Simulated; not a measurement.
Gas-phase electronic energies from the program, PBE0-D4/def2-TZVP geometries. CCSD(T)/CBS adds triple-zeta CCSD(T) − MP2 to the extrapolated MP2 energy (def2 sets, frozen cores). This one scheme is used for every species. DFT in def2-TZVPP. One conformer a species, not always the lowest.

`N[SiH2]C(F)S` + `BN` → `BNC(F)S` + `N[SiH3]`  (substitution at a C–Si bond)

| level | ΔE (kcal/mol) |
| --- | --- |
| r2SCAN-D4 | 12.2 |
| B2PLYP | 11.4 |

(1) What does CCSD(T)/CBS give? (An estimate is asked.)

Largest T1 diagnostic among the species: 0.013.

Results:

(1) The program gave: +11.9 kcal/mol. The listed levels differ from it by 0.3, -0.5 kcal/mol.

The D4 term adds +0.8 kcal/mol with B3LYP and +0.5 kcal/mol with PBE0; it sums over pairs of atoms, weighted by their polarisabilities, and B3LYP, whose exchange is more repulsive, gets the larger term. In def2-TZVPP, CCSD(T) changes the Hartree–Fock value by +2.1 kcal/mol (the triples alone add +0.2 kcal/mol) and MP2 changes it by +2.7 kcal/mol.

CCSD(T)/CBS has its own doubt, a few kJ/mol and more with outer-core shells, so smaller differences from it don't rank the levels.

B3LYP here is the variant with VWN-RPA as its local correlation; programs differ in this.

Wall-clock times of runs on species here (6 to 11 atoms): PBE0-D4/def2-TZVPP single point (4 runs), 0.6 to 2 s each; CCSD(T)/def2-TZVPP single point (4 runs), 2.1 to 93 s each. They ran on 2 to 4 threads of Arm Neoverse V2 or Intel Xeon 6975P-C (where recorded). Some hosts were shared with other jobs. The program was a development build.
